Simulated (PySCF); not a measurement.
H4S3Si, SMILES S[SiH](S)S. Atoms are numbered in the order given.

```xyz
8

Si    -0.3800     0.3213     0.1843
S     -0.8358    -0.5968    -1.6918
S     -0.0455    -1.2988     1.5482
S      1.2819     1.6261    -0.1218
H     -1.4448     1.2190     0.7098
H     -1.6623    -1.5264    -1.1596
H     -0.0899    -0.5157     2.6502
H      2.1074     0.6383    -0.5350
```

Geometry: PBE0-D3(BJ)/def2-SVP. Other conformers were not sampled.

Computed with PBE/def2-TZVP (PySCF).

Atomic charges (e):

```tsv
atom	meta-Löwdin	Löwdin	IAO	Mulliken
Si1	0.58	…	0.66	0.32
S2	-0.28	…	-0.30	-0.27
S3	-0.29	…	-0.31	-0.27
S4	-0.28	…	-0.29	-0.28
H5	-0.08	…	-0.11	0.00
H6	0.12	…	0.11	0.17
H7	0.12	…	0.11	0.16
H8	0.12	…	0.12	0.17
```

Problem. Fill in the missing entries. (The exact figures need the calculation; the answer reports its results.)

Solution. 
- Si1, Löwdin: -0.59
- S2, Löwdin: 0.15
- S3, Löwdin: 0.14
- S4, Löwdin: 0.16
- H5, Löwdin: -0.03
- H6, Löwdin: 0.06
- H7, Löwdin: 0.06
- H8, Löwdin: 0.06

Computed Mayer and Wiberg (Löwdin basis) orders of the bonds:
```json
[
 {"bond": "Si1–S2", "Mayer": "1.18", "Wiberg": "1.68"},
 {"bond": "Si1–S3", "Mayer": "1.17", "Wiberg": "1.67"},
 {"bond": "Si1–S4", "Mayer": "1.19", "Wiberg": "1.69"},
 {"bond": "Si1–H5", "Mayer": "0.90", "Wiberg": "0.92"},
 {"bond": "S2–H6", "Mayer": "0.93", "Wiberg": "1.00"},
 {"bond": "S3–H7", "Mayer": "0.93", "Wiberg": "1.00"},
 {"bond": "S4–H8", "Mayer": "0.93", "Wiberg": "1.00"}
]
```
